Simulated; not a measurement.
Program: an electronic-structure code. Geometries: PBE0-D4/def2-TZVP. ΔE: electronic, gas phase. CBS: MP2 limit from def2 TZ/QZ plus the TZ coupled-cluster correction, frozen cores. This one scheme is used for every species. Functionals use def2-TZVPP. def2 core potentials past Kr. For Y outer-core shells are correlated without core-valence functions, which leaves a few kJ/mol of doubt a bond. Each species was taken in one conformer, which may not be the lowest.

Reaction (ligand exchange at a Y–O bond): `C[O][Y]([O]C)[O]C` + NH₃ → `C[O][Y]([NH2])[O]C` + CH₃OH

Question: Is it downhill or uphill in electronic energy at CCSD(T)/CBS, and by how much? (Estimate.)

Answer: Computed: Uphill: ΔE = +80.2 kJ/mol.

Question: What do these levels give: r2SCAN-D4, ωB97X-V, ωB97M-V, r2SCAN, PBE0, SCS-MP2/def2-TZVPP, CCSD/def2-TZVPP, CCSD(T)/def2-TZVPP, HF/def2-QZVPP, HF/CBS(def2), MP2/CBS(def2), CCSD/CBS(def2)? (Best estimate.)

Answer: the program gave: r2SCAN-D4 81.8, ωB97X-V 81.5, ωB97M-V 79.9, r2SCAN 81.5, PBE0 78.1, SCS-MP2/def2-TZVPP 82.2, CCSD/def2-TZVPP 80.2, CCSD(T)/def2-TZVPP 80.6, HF/def2-QZVPP 82.5, HF/CBS(def2) 82.6, MP2/CBS(def2) 82.3, CCSD/CBS(def2) 79.8 kJ/mol.

Largest T1 diagnostic among the species: 0.014.

Wall times of runs on species here (4 to 16 atoms): PBE0-D4/def2-TZVPP single point (4 runs), 0.46 to 3.7 s each on 2 threads, plus one NVIDIA H100 GPU for 2 of the runs; CCSD(T)/def2-QZVPP single point (2 runs), 10 to 87 s each on 2 threads. The processor was AMD EPYC 7R13 (where recorded). Some hosts and some GPUs were shared, and the program was a development build.
